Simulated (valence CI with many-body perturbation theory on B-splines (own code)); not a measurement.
Results of a calculation; reference values are marked as such.
**Cn99+: what the settings do**

Method: configuration interaction combined with many-body perturbation theory (CI+MBPT): three valence electrons over a frozen Dirac-Fock core [Ne], radial functions for each j: 6 s, 6 p, 5 d, 3 f, 1 g, with the one-electron correlation potential Σ1 (screened to all orders), the two-electron term Σ2, the three-electron term Σ3, Breit, model QED; selected single and double excitations, second order for the rest, scaled by the run's own slope (own B-spline code, finite nucleus).

The last digits are not significant, and no measured levels were compared; by estimate large intervals hold to a few tenths of a per cent, small ones and those within an open d or f shell to about a per cent. The start configuration was taken from a lighter ion of the sequence.

The reference run has the lowest level (3s^2 3p1/2) J=1/2 and an ionisation energy of 19601.1 eV. Its largest variational space holds 2891 state functions.

Levels are named by their leading jj configuration (3d3/2^4 stands for four electrons in 3d with j = 3/2), which in mixed levels can hold well under half, so a name can repeat and another be missing. Letters in brackets count levels of one name in rising energy.

Changed runs:
A. scale of Σ1 1 → 0; scale of Σ2 1 → 0; three-electron term on → off
B. orbitals per symmetry with explicit Σ2 and valence Breit (the others get mean screening factors) 5 → 2; cutoff of virtual states (hartree) 25088 → 17340
C. correlating orbitals by l 3 3 3 2 1 → 5 1 3 3 3
D. size limit of the variational space 10000 → 300; second order for the rest on → off (bad on purpose)

Excitation energies of the reference run in Ry, and shifts in cm⁻¹:

```csv
Level,Reference,A,B,C,D
(3s 3p1/2^2) J=1/2,24.08,+5555,+182,+696,+279
(3s^2 3p3/2) J=3/2,222.55,-8788,-277,-435,+1160
(3s 3p1/2 3p3/2) J=3/2 [a],242.30,-6901,-308,+400,+886
(3s 3p1/2 3p3/2) J=5/2,244.67,-4661,-839,+261,+1024
(3s 3p1/2 3p3/2) J=3/2 [b],246.46,-3703,-517,-118,+1163
(3s 3p1/2 3p3/2) J=1/2,248.48,-30,-382,+169,+680
(3s^2 3d3/2) J=3/2,252.75,+3258,-430,-664,+1883
(3s 3p1/2 3d3/2) J=3/2 [a],268.21,-1225,-409,-183,+560
(3s 3p1/2 3d3/2) J=5/2,270.83,+1231,-916,-456,+785
(3p1/2^2 3p3/2) J=3/2,271.06,+3163,-298,+456,+1452
(3s 3p1/2 3d3/2) J=1/2,274.75,+6354,-540,-607,+225
(3s 3p1/2 3d3/2) J=3/2 [b],276.66,+8587,-410,-191,+1828
Ionisation energy (eV),19601.1,-2.0,-0.059,-0.12,-0.086
```

Cost: 4 timed runs behind this took 6.6 to 9.1 s of wall time each, on one thread of Arm Neoverse V1. The hosts were shared, so the times are rough.
